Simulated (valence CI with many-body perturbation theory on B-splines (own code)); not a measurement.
# Rn LXXXI: calculated level list

Computed by configuration interaction combined with many-body perturbation theory (CI+MBPT): four valence electrons over a frozen Dirac-Fock core [He], a basis of 11 s, 11 p, 9 d, 7 f, 5 g, 2 h, 1 i functions for each j, with the one-electron correlation potential Σ1 (screened to all orders), the two-electron term Σ2, the three-electron term Σ3, Breit, model QED; selected single and double excitations, second order for the rest (own B-spline code, finite nucleus).

No measured spectrum was set against this ion. As an estimate, large intervals hold to a few tenths of a per cent, small ones and those within an open d or f shell to about a per cent.

Levels 46 to 90 of 104, with energies above the lowest level, (2s^2 2p1/2^2) J=0. "Leading %" is the weight of the configuration and term that name the level; weights of strongly mixed levels are sums over their largest components and can fall short. In the jj column 3d3/2^4 stands for four electrons in 3d with j = 3/2. Lifetimes count E1, E2, E3, M1 and M2 decay at the calculated energies, and are blank where another channel may lead or the interval is too uncertain; long ones can be off by a factor of two.

```
No.  Configuration  Term  J  E (× 10³ cm⁻¹)  Leading %  Lifetime      g                    Leading jj
 46      2s 2p2 3s    3P  1          146730         64   1.48 fs  1.525      2s 2p1/2 2p3/2 3s (99 %)
 47      2s 2p2 3s    3D  3          146780         65   2.74 fs  1.398     2s 2p1/2 2p3/2 3s (100 %)
 48      2s 2p2 3s    3P  2          147050         37   1.52 fs  1.186     2s 2p1/2 2p3/2 3s (100 %)
 49      2s 2p2 3p   5P°  1          147390         39   2.71 fs  1.839  2s 2p1/2 2p3/2 3p1/2 (100 %)
 50      2s 2p2 3p   5D°  2          147490         45   1.46 fs  1.306  2s 2p1/2 2p3/2 3p1/2 (100 %)
 51      2s 2p2 3s    3P  0          147610        100   1.30 fs            2s 2p1/2 2p3/2 3s (100 %)
 52      2s 2p2 3s    3D  1          147620         48   1.34 fs  0.813     2s 2p1/2 2p3/2 3s (100 %)
 53      2s 2p2 3s    3P  1          147700         74   2.94 fs  1.500     2s 2p1/2 2p3/2 3s (100 %)
 54      2s 2p2 3s    1D  2          147710         39   2.56 fs  1.182     2s 2p1/2 2p3/2 3s (100 %)
 55      2s 2p2 3p   3D°  3          147740         32   1.02 fs  1.178  2s 2p1/2 2p3/2 3p1/2 (100 %)
 56      2s 2p2 3p   3P°  2          148180         44   1.48 fs  1.432  2s 2p1/2 2p3/2 3p1/2 (100 %)
 57      2s 2p2 3p   3P°  0          148490         50    970 as         2s 2p1/2 2p3/2 3p1/2 (100 %)
 58      2s 2p2 3p   3D°  1          148490         59   1.06 fs  0.882  2s 2p1/2 2p3/2 3p1/2 (100 %)
 59      2s 2p2 3p   3F°  2          148500         44   1.62 fs  0.896  2s 2p1/2 2p3/2 3p1/2 (100 %)
 60      2s 2p2 3p   1P°  1          149030         29   1.41 fs  1.115   2s 2p1/2 2p3/2 3p1/2 (99 %)
 61         2p3 3s   3P°  2          150680         49   3.33 fs  1.462       2p1/2^2 2p3/2 3s (98 %)
 62         2p3 3s   1P°  1          150780         32   1.57 fs  1.120       2p1/2^2 2p3/2 3s (98 %)
 63         2p3 3p    3P  1          151580         33    614 as  1.450    2p1/2^2 2p3/2 3p1/2 (98 %)
 64         2p3 3p    3D  2          151590         26    616 as  1.131    2p1/2^2 2p3/2 3p1/2 (98 %)
 65      2s2 2p 3p    3D  3          152170         99   42.7 fs  1.298       2s^2 2p3/2 3p3/2 (99 %)
 66      2s2 2p 3p    1P  1          152180         54   39.3 fs  1.305       2s^2 2p3/2 3p3/2 (99 %)
 67      2s2 2p 3p    3P  2          152480         65   40.2 fs  1.294       2s^2 2p3/2 3p3/2 (99 %)
 68      2s2 2p 3p    1S  0          152750         66   32.2 fs              2s^2 2p3/2 3p3/2 (99 %)
 69      2s2 2p 3d   3D°  2          153050         51    311 as  1.019       2s^2 2p3/2 3d3/2 (98 %)
 70      2s2 2p 3d   3F°  3          153120         53    338 as  1.043       2s^2 2p3/2 3d3/2 (98 %)
 71      2s2 2p 3d   3P°  1          153170         55    268 as  1.046       2s^2 2p3/2 3d3/2 (99 %)
 72      2s2 2p 3d   3P°  0          153230         99    342 as              2s^2 2p3/2 3d3/2 (99 %)
 73      2s 2p2 3p   5D°  3          154280         50   14.1 fs  1.470  2s 2p1/2 2p3/2 3p3/2 (100 %)
 74      2s 2p2 3p   3P°  1          154390         28   1.71 fs  1.550  2s 2p1/2 2p3/2 3p3/2 (100 %)
 75      2s 2p2 3p   3D°  2          154530         44   1.75 fs  1.379   2s 2p1/2 2p3/2 3p3/2 (96 %)
 76      2s2 2p 3d   3F°  4          154540         40    131 fs  1.263   2s 2p1/2 2p3/2 3p3/2 (60 %)
 77      2s 2p2 3p   3P°  0          154690         78   1.11 fs         2s 2p1/2 2p3/2 3p3/2 (100 %)
 78      2s2 2p 3d   3F°  4          154730         59    143 fs  1.250       2s^2 2p3/2 3d5/2 (59 %)
 79      2s 2p2 3p   3P°  2          154740         27    850 as  1.326   2s 2p1/2 2p3/2 3p3/2 (57 %)
 80      2s2 2p 3d   1D°  2          154810         24    696 as  1.253       2s^2 2p3/2 3d5/2 (52 %)
 81      2s 2p2 3p   3D°  3          154850         27    482 as  1.247   2s 2p1/2 2p3/2 3p3/2 (63 %)
 82      2s 2p2 3p   1P°  1          154920         42    998 as  1.085   2s 2p1/2 2p3/2 3p3/2 (97 %)
 83      2s2 2p 3d   3D°  3          154960         40    319 as  1.205       2s^2 2p3/2 3d5/2 (60 %)
 84      2s2 2p 3d   1P°  1          155060         58    323 as  1.099       2s^2 2p3/2 3d5/2 (95 %)
 85      2s 2p2 3d    5F  2          155090         44   1.00 fs  1.131  2s 2p1/2 2p3/2 3d3/2 (100 %)
 86      2s 2p2 3d    5D  1          155130         46   1.22 fs  1.135  2s 2p1/2 2p3/2 3d3/2 (100 %)
 87      2s 2p2 3d    5D  0          155160         81   4.06 fs         2s 2p1/2 2p3/2 3d3/2 (100 %)
 88      2s 2p2 3d    5F  3          155180         46   1.09 fs  1.130   2s 2p1/2 2p3/2 3d3/2 (99 %)
 89      2s 2p2 3p   3D°  2          155450         37   1.71 fs  1.338  2s 2p1/2 2p3/2 3p3/2 (100 %)
 90      2s 2p2 3d    3G  4          155460         34   9.43 fs  1.106   2s 2p1/2 2p3/2 3d3/2 (99 %)
```

Run time: the calculation behind this needed 3.4 min of wall time on one thread of Arm Neoverse V2. The host was shared, so the time is rough.
